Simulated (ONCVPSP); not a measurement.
# curium ONCV: all-electron and pseudo phase curves

ONCVPSP 4.0.1 input, shortened (lines: element, Z, core and valence counts, functional; n l f; lmax; l rc ep ncon nbas qcut; lloc lpopt rc5 dvloc0; l nproj debl; icmod fcfact rcfact), PBE, scalar-relativistic:

```
  Cm 96.00   13    5        4      upf
    1    0    2.00
    2    0    2.00
    2    1    6.00
    3    0    2.00
    3    1    6.00
    3    2   10.00
    4    0    2.00
    4    1    6.00
    4    2   10.00
    4    3   14.00
    5    0    2.00
    5    1    6.00
    5    2   10.00
    5    3    7.00
    6    0    2.00
    6    1    6.00
    6    2    1.00
    7    0    2.00
    3
    0    2.30    0.00    4    7    6.00
    1    2.00    0.00    3    6    7.00
    2    3.50    0.00    4    8    5.30
    3    1.25    0.00    4    9   14.80
    4    5    1.10   -1.00
    0    2    1.40
    1    2    2.50
    2    2    2.70
    3    1    1.70
    3    3.50    1.35
```

The phase is arctan(r·R′/R) of the radial function R(r), unwrapped; energies in Ha, scanned from -4 to 5 Ha. A pole is an energy at which the radial function vanishes at the test radius. The pseudo phase is shifted by a multiple of π to meet the all-electron one at the reference energy, and phase errors are pseudo minus all-electron; the curves can meet again beyond the range given. Levels narrower than the energy grid can be missing from the lists of poles. Where the grid stepped over a known ghost or core level, its pole and its step of π were put in at the level’s energy.

```json
{"channel": "s", "radius (bohr)": "2.33", "reference energy (Ha)": "-0.17", "poles, all-electron": "-1.91, 3.15", "poles, pseudo": "-1.91, 3.07", "unbroken range about the reference energy with phases within 0.05 rad": "below 4.5", "phase error 1 Ha above the reference energy (rad)": "-0.001"}
{"channel": "p", "radius (bohr)": "2.03", "reference energy (Ha)": "-0.95", "poles, all-electron": "0.03", "poles, pseudo": "-2.27, 0.03", "unbroken range about the reference energy with phases within 0.05 rad": "above -2.2", "phase error 1 Ha above the reference energy (rad)": "-0.000"}
{"channel": "d", "radius (bohr)": "3.56", "reference energy (Ha)": "-0.07", "poles, all-electron": "0.15, 2.02", "poles, pseudo": "0.15, 2.02, 2.38", "unbroken range about the reference energy with phases within 0.05 rad": "below 2.4", "phase error 1 Ha above the reference energy (rad)": "-0.018"}
{"channel": "f", "radius (bohr)": "1.27", "reference energy (Ha)": "-0.25", "poles, all-electron": "2.02", "poles, pseudo": "2.02", "unbroken range about the reference energy with phases within 0.05 rad": "the whole range", "phase error 1 Ha above the reference energy (rad)": "+0.000"}
```

Note: ghosts flagged at negative energy: s at -274.9 eV, p at -61.9 eV; GHOST(+) flagged for d at 64.5 eV. A true bound ghost makes a file unfit for plane-wave use.

Phases in the p channel:

| E (Ha) | all-electron | pseudo |
| --- | --- | --- |
| -3.98 | 1.301 | 4.442 |
| -3.74 | 1.283 | 4.424 |
| -3.50 | 1.262 | 4.403 |
| -3.26 | 1.235 | 4.376 |
| -3.02 | 1.200 | 4.341 |
| -2.78 | 1.154 | 4.294 |
| -2.54 | 1.089 | 4.228 |
| -2.30 | 0.991 | 4.098 |
| -2.06 | 0.827 | 0.832 |
| -1.82 | 0.521 | 0.523 |
| -1.58 | -0.043 | -0.042 |
| -1.34 | -0.685 | -0.685 |
| -1.10 | -1.074 | -1.074 |
| -0.86 | -1.278 | -1.278 |
| -0.62 | -1.398 | -1.398 |
| -0.38 | -1.478 | -1.478 |
| -0.14 | -1.536 | -1.536 |
| 0.10 | -1.583 | -1.583 |
| 0.34 | -1.623 | -1.623 |
| 0.58 | -1.659 | -1.659 |
| 0.82 | -1.695 | -1.695 |
| 1.06 | -1.733 | -1.733 |
| 1.30 | -1.775 | -1.775 |
| 1.54 | -1.825 | -1.825 |
| 1.78 | -1.888 | -1.888 |
| 2.02 | -1.973 | -1.973 |
| 2.26 | -2.100 | -2.100 |
| 2.50 | -2.307 | -2.308 |
| 2.74 | -2.666 | -2.669 |
| 2.98 | -3.213 | -3.219 |
| 3.22 | -3.730 | -3.736 |
| 3.46 | -4.050 | -4.056 |
| 3.70 | -4.234 | -4.239 |
| 3.94 | -4.348 | -4.352 |
| 4.18 | -4.424 | -4.428 |
| 4.42 | -4.478 | -4.482 |
| 4.66 | -4.519 | -4.523 |
| 4.90 | -4.551 | -4.555 |

Cost: the ONCVPSP run behind this took 7.1 s of wall time on one thread (processor not recorded).
